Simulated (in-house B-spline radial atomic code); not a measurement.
Atomic self-consistent-field run: Cm⁺ (an excited or competing configuration). Computed with a B-spline radial code for spherical atoms: Dirac-Hartree-Fock, average of configuration, Fermi nucleus of rms radius 5.81532 fm.

Command:
```bash
python run_scf.py task.json out
```
Settings (nuclear radius in fm, mass in u):
```
Z                96
configuration    [Rn] 5f7 7s1 7p1
hamiltonian      dirac
method           hf
spin_polarised   False
nucleus          fermi
rms_radius       5.81532
atomic_mass      247.07035
speed_of_light   137.035999084
```

Output (hartree, bohr):
```
 radial grid: 80 intervals, B-splines of order 8, outer radius 60 bohr

 iter        energy (Eh)    residual
    1      -31302.763852    2.11e+00
    2      -31315.982670    5.81e-01
    3      -31323.367442    1.46e-01
    4      -31324.083647    4.42e-02
    5      -31324.183389    1.87e-02
    6      -31324.194858    5.18e-03
    7      -31324.195489    1.39e-03
    8      -31324.195602    4.60e-04
    9      -31324.195608    3.38e-05
   10      -31324.195608    3.62e-06
   11      -31324.195608    2.15e-07

 total energy                    -31324.19561
 kinetic                           39215.6036
 electron-nucleus                 -81609.8937
 electron-electron                 11070.0945

 first-order corrections (not in the total)
   Gaunt                            49.1459
   retardation                      -5.1565
   frequency dependence             -1.2373
   self-energy                      40.8713
   Uehling                         -10.9015
   Wichmann-Kroll                    0.6081
   recoil                            0.0387

 orbital      occ     eigenvalue          <r>       <r^2>       <1/r>       r_max    small
 1s1/2      2.000     -4748.5452    0.0128071 0.000231813     132.363    0.007512  1.41e-01
 2s1/2      2.000      -909.1382    0.0528823   0.0033878     33.8032     0.04544  3.35e-02
 2p1/2      2.000      -877.0584    0.0426065  0.00231589     33.7457     0.03207  3.36e-02
 2p3/2      4.000      -702.7082    0.0533592  0.00347294     23.9327      0.0415  2.79e-02
 3s1/2      2.000      -236.2695     0.137842   0.0219177     12.2487      0.1285  1.16e-02
 3p1/2      2.000      -221.6585     0.129276    0.019633     12.1487      0.1187  1.15e-02
 3p3/2      4.000      -180.6478     0.148484   0.0256678     9.55759      0.1372  9.87e-03
 3d3/2      4.000      -157.8736     0.127907   0.0192091     9.44042      0.1053  9.73e-03
 3d5/2      6.000      -149.8185     0.133516   0.0208038     8.94024      0.1102  9.32e-03
 4s1/2      2.000       -63.8026     0.298472    0.100679     5.24265      0.2855  4.25e-03
 4p1/2      2.000       -57.0819     0.296243   0.0999875     5.13228      0.2812  4.15e-03
 4p3/2      4.000       -46.0281     0.332412    0.125559      4.2705       0.316  3.55e-03
 4d3/2      4.000       -35.3704     0.327707    0.123715     4.08752      0.3035  3.33e-03
 4d5/2      6.000       -33.3548     0.338489    0.131752     3.91233      0.3135  3.17e-03
 5s1/2      2.000       -15.3807     0.617968     0.42664     2.32818      0.5883  1.38e-03
 5p1/2      2.000       -12.6003     0.639996    0.459728     2.21783      0.6029  1.29e-03
 5p3/2      4.000        -9.8690     0.715949    0.575012     1.90123      0.6724  1.08e-03
 4f5/2      6.000       -19.3009     0.324417    0.122612     3.64871      0.2646  2.81e-03
 4f7/2      8.000       -18.7637     0.329642    0.126436     3.58312       0.269  2.75e-03
 5d3/2      4.000        -5.6820     0.793188    0.714496     1.67943      0.7192  8.71e-04
 5d5/2      6.000        -5.2627     0.820512    0.764352     1.61134      0.7424  8.20e-04
 6s1/2      2.000        -2.8105      1.36517     2.08326    0.978749       1.248  3.36e-04
 6p1/2      2.000        -1.8946      1.50166     2.53352    0.881819       1.347  2.80e-04
 6p3/2      4.000        -1.4076      1.73524     3.38617    0.742525       1.539  2.07e-04
 5f5/2      3.000        -0.8766      1.17532     1.66617     1.12174      0.9084  4.27e-04
 5f7/2      4.000        -0.8256      1.20724     1.76322     1.09248      0.9256  4.08e-04
 7s1/2      1.000        -0.4996      3.57315     14.2562    0.349375       3.165  4.64e-05
 7p1/2      0.333        -0.3369      4.42023     21.7931    0.275115       3.868  2.63e-05
 7p3/2      0.667        -0.2983      4.95317     27.2842    0.244654       4.385  2.17e-05
```

Time taken, with all properties: 1.7 s on 1 thread of x86-64 server CPU, with other jobs on the host.

For the Dirac Hamiltonian the kinetic term is c α·p + (β - 1)c².
